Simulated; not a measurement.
Correlation energies of C2H5ClGe, SMILES `C=[C](Cl)[GeH3]` by basis set

Cartesian coordinates in Å:
```
C 0.647 -1.015 1.049
C -0.098 0.018 0.686
Cl -0.955 0.945 1.880
Ge -0.336 0.626 -1.152
H 1.178 -1.588 0.297
H 0.752 -1.319 2.085
H -1.825 0.549 -1.516
H 0.147 2.078 -1.267
H 0.491 -0.294 -2.063
```

The species carries charge 0 and has multiplicity 1. Correlated methods include outer-core shells of Ge, which these sets cover unevenly. Scalar relativity is left out up to krypton. The geometry is a stationary point of PBE0-D4/def2-TZVP. Frozen core, restricted reference.

```
     basis      HF (Eh)  MP2 corr.
  def2-SVP  -2613.00881   -0.63601
def2-TZVPP  -2613.51997   -0.77666
def2-QZVPP  -2613.57828   -1.08048
```

(1) Estimate the CCSD correlation energy and the (T) correction in each basis where they were run (hartree).

Answers

(1) 
| basis | CCSD corr. | (T) |
| --- | --- | --- |
| def2-SVP | -0.67502 | -0.02177 |
| def2-TZVPP | -0.81635 | -0.03561 |

Wall-clock times of runs on this molecule (9 atoms): PBE0-D4/def2-SVP single point, 1.1 s; PBE0-D4/def2-QZVPP single point, 6.5 s; MP2/def2-QZVPP single point, 14 s; PBE0-D4/def2-TZVP vibrational analysis, 95 s. They ran on 4 threads of Intel Xeon at 2.6 GHz. The hosts were shared, and the program was a development build.
